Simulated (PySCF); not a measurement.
**Heavy-atom effects in Mo(eta6-pyridine)(CO)3, C₈H₅MoNO₃**

Bonds: Mo1-N2, Mo1-C3, Mo1-C4, Mo1-C5, Mo1-C6, Mo1-C7, Mo1-C13, Mo1-C15, Mo1-C17, N2-C3, N2-C7, C3-C4, C4-C5, C5-C6, C6-C7, C13-O14, C15-O16, C17-O18. C3 carries H8; C4 carries H9; C5 carries H10; C6 carries H11; C7 carries H12.

Calculated values (PySCF 2.14 with density-fitted X2C routines): GIAO shieldings, PBE0/pcSseg-1 (x2c-TZVPall-2c with s functions decontracted on Mo), no solvent, finite nuclei, structure from PBE0-D3(BJ)/def2-SVP.

Equivalent atoms are averaged.

Isotropic shieldings, spin-free X2C:
```csv
atoms,σ (ppm)
Mo1,1522
O14/O16/O18,-92.5
N2,18.6
C3/C7,66.6
C4/C6,97.3
C5,82.5
C13/C15/C17,-48.8
H8/H12,24.67
H9/H11,26.38
H10,25.78
```

(1) Give the shieldings of the two-component calculation and the changes.

(2) How much does spin–orbit coupling lower the total energy, and what happens to the HOMO–LUMO gap?

## Answers

(1) 
```tsv
atoms	place against the nearest atom past Zn	spin change	σ, full (ppm)
Mo1	itself	+442	1964
O14/O16/O18	2 bonds away	+1.2	-91.3
N2	bonded	+1.4	20.0
C3/C7	bonded	+0.1	66.7
C4/C6	bonded	+0.5	97.7
C5	bonded	+0.2	82.7
C13/C15/C17	bonded	+6.0	-42.8
H8/H12	2 bonds away	-0.03	24.65
H9/H11	2 bonds away	-0.04	26.33
H10	2 bonds away	-0.01	25.77
```

Spin change: spin–orbit X2C less spin-free X2C; at a heavy nucleus it also holds the spin-dependent field terms, which shield all compounds of the element alike (a few ppm at F already). Among H and C the largest spin change is at C13/C15/C17 (bonded): shielded by 6.0 ppm, so its chemical shift falls against a spin-free estimate.

(2) With screened-nuclear spin–orbit coupling the energy falls by 7.2 eV, nearly all of it in the cores of the heavy atoms; the gap goes from 4.48 to 4.46 eV.

Of two timed runs behind this (inputs of 18 atoms), the shorter took 3.7 min of wall time and the longer 13 min, on one thread of Arm Neoverse V2. The hosts were shared with other jobs, which can slow a run.
